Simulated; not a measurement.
The numbers below are computed, except where a source is named.
Isoelectronic series with 39 electrons, all held in the configuration [Kr] 4d3, which need not be the ground one along the series. Level of theory: Dirac Kohn-Sham, LDA (Slater exchange, Perdew-Wang correlation), spin-unpolarised, spherical densities, finite nucleus; open shells fill j = l - 1/2 first; Fermi nuclear charge, rms radius of each element as measured or else 0.836 A^(1/3) + 0.57 fm (a radial shooting solver on a logarithmic mesh with Libxc functionals). Total energies (hartree) and mean radii <r> (bohr) (* marks an orbital that is empty in some or all of the ions):

ion,E (hartree),4d5/2*,4d3/2,4p3/2
W35+,-15457.2894,0.4262,0.4200,0.4295
Ir38+,-16976.3938,0.4007,0.3944,0.4052
Hg41+,-18582.6627,0.3782,0.3717,0.3834
Bi44+,-20279.5935,0.3580,0.3514,0.3638
Rn47+,-22070.8101,0.3399,0.3331,0.3461
Ac50+,-23961.4880,0.3235,0.3166,0.3299
U53+,-25955.4311,0.3086,0.3016,0.3151
Am56+,-28059.6275,0.2951,0.2879,0.3014
Cf59+,-30281.0874,0.2826,0.2753,0.2889
Md62+,-32626.0104,0.2712,0.2636,0.2773
Rf65+,-35103.7749,0.2606,0.2529,0.2665
Bh68+,-37725.6167,0.2508,0.2429,0.2564
Ds71+,-40501.9923,0.2417,0.2336,0.2470

Estimate the row of Lv77+.

Answer. E (hartree) -46584.8232; 4d5/2* 0.2253; 4d3/2 0.2169; 4p3/2 0.2300.

Run times: 14 timed runs behind this needed 0.13 to 5.5 s of wall time each (median 0.14 s), on one thread of Arm Neoverse N1. The hosts were shared, so the times are rough.
